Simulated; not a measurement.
The numbers below are computed, except where a source is named.
Species: Fm. Configuration: [Rn] 5f12 7s2. Code: a radial shooting solver on a logarithmic mesh with Libxc functionals. Model: non-relativistic Kohn-Sham, BLYP, spin-unpolarised, spherical densities, point nucleus; relativity is left out, which matters for an element this heavy.

Normalised radial functions P(r) = r R(r), r in bohr:

r              5s       7s
0.002706   0.1816   0.0214
0.004516   0.2470   0.0291
0.007475   0.2823   0.0333
0.01237    0.2125   0.0250
0.02065   -0.0517  -0.0062
0.03418   -0.3997  -0.0472
0.05703   -0.2969  -0.0346
0.0944     0.4776   0.0568
0.1563     0.2805   0.0296
0.2607    -0.9018  -0.1031
0.4316     0.5564   0.0887
0.7145     1.4239   0.0439
1.192      0.3310  -0.2404
1.973      0.0115   0.0755
3.293      0.0000   0.4991
5.451      0.0000   0.4169
9.023      0.0000   0.1169
15.06      0.0000   0.0079

5s: eigenvalue -308.43 eV, 4 radial nodes at r = 0.0191, 0.0706, 0.173, 0.381 bohr, <r> = 0.662 bohr, 90 % of the charge inside 0.931 bohr. 7s: eigenvalue -3.194 eV, 6 radial nodes at r = 0.0191, 0.0704, 0.171, 0.364, 0.760, 1.83 bohr, <r> = 4.59 bohr, 90 % of the charge inside 6.78 bohr.

Timing: the calculation behind this took 0.2 s (wall time) on one thread (processor not recorded).
